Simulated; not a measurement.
Values are calculated unless marked as measured or tabulated.
U I, configuration [Rn] 5f3 6d1 7s1 7p1 (not the ground configuration).

Code: a radial shooting solver on a logarithmic mesh with Libxc functionals. Model: scalar-relativistic Kohn-Sham, BLYP, spin-polarised, spherical densities, finite nucleus; open shells are filled with parallel spins first (spin-orbit coupling, left out, can overturn this in heavy ions); Fermi nuclear charge, rms radius 5.8571 fm.

Energy parts (hartree):
| part | energy |
|---|---|
| total | -27962.6057 |
| kinetic | 32839.2903 |
| electron-nucleus | -70735.6609 |
| Hartree | 10406.6372 |
| exchange-correlation | -472.8723 |

Orbitals (lengths in bohr, moments of r in powers of bohr; <r^-3> diverges for s and p1/2):
\begin{tabular}{lrrrrr}
orbital & occ. & eigenvalue (hartree) & <r^-3> & <r^4> & <r> \\ \hline
1s up & 1 & -4260.352 & - & 1.961e-07 & 0.01366 \\
1s down & 1 & -4260.352 & - & 1.961e-07 & 0.01366 \\
2s up & 1 & -796.7245 & - & 0.00002685 & 0.05733 \\
2s down & 1 & -796.7237 & - & 0.00002685 & 0.05733 \\
2p up & 3 & -662.4682 & 47500 & 0.00002440 & 0.05340 \\
2p down & 3 & -662.4674 & 47500 & 0.00002440 & 0.05340 \\
3s up & 1 & -201.1946 & - & 0.0009469 & 0.1479 \\
3s down & 1 & -201.1850 & - & 0.0009469 & 0.1479 \\
3p up & 3 & -163.9007 & 11520 & 0.001128 & 0.1521 \\
3p down & 3 & -163.8907 & 11520 & 0.001128 & 0.1521 \\
3d up & 5 & -131.4095 & 1281 & 0.0008710 & 0.1383 \\
3d down & 5 & -131.4015 & 1281 & 0.0008709 & 0.1383 \\
4s up & 1 & -51.28063 & - & 0.01916 & 0.3203 \\
4s down & 1 & -51.27362 & - & 0.01916 & 0.3203 \\
4p up & 3 & -39.08980 & 3028 & 0.02659 & 0.3450 \\
4p down & 3 & -39.08381 & 3027 & 0.02659 & 0.3450 \\
4d up & 5 & -26.77991 & 306.7 & 0.03348 & 0.3580 \\
4d down & 5 & -26.77337 & 306.7 & 0.03345 & 0.3580 \\
4f up & 7 & -13.73205 & 68.45 & 0.03878 & 0.3546 \\
4f down & 7 & -13.72212 & 68.45 & 0.03870 & 0.3546 \\
5s up & 1 & -11.42935 & - & 0.3477 & 0.6676 \\
5s down & 1 & -11.39572 & - & 0.3458 & 0.6668 \\
5p up & 3 & -7.66394 & 713.8 & 0.5745 & 0.7518 \\
5p down & 3 & -7.61951 & 717.5 & 0.5706 & 0.7505 \\
5d up & 5 & -3.69179 & 58.66 & 1.193 & 0.8843 \\
5d down & 5 & -3.63541 & 59.10 & 1.184 & 0.8823 \\
6s up & 1 & -1.81828 & - & 8.359 & 1.470 \\
6s down & 1 & -1.75206 & - & 8.458 & 1.473 \\
6p up & 3 & -0.91268 & 115.4 & 20.67 & 1.815 \\
6p down & 3 & -0.85398 & 113.4 & 21.13 & 1.824 \\
7s up & 1 & -0.19453 & - & 452.4 & 3.913 \\
5f up & 3 & -0.18266 & 5.435 & 18.87 & 1.483 \\
6d up & 1 & -0.13189 & 3.963 & 245.1 & 3.109 \\
5f down & 0 & -0.11877 & 5.392 & 21.25 & 1.503 \\
7p up & 1 & -0.06710 & 9.082 & 2138 & 5.638 \\
\end{tabular}

The highest occupied level is 7p up at -1.826 eV. The configuration is held as typed, so some empty levels lie below it. The spin density at the nucleus is 146.9 e/bohr^3 (1s 0.4, 2s -0.8, 3s -5.5, 4s 5.7, 5s -25.7, 6s 10.6, 7s 162.1). The electron density at the nucleus is 6.769e+06 e/bohr^3 (large components only).

Timing: the calculation behind this took 0.38 s (wall time) on one thread (processor not recorded).
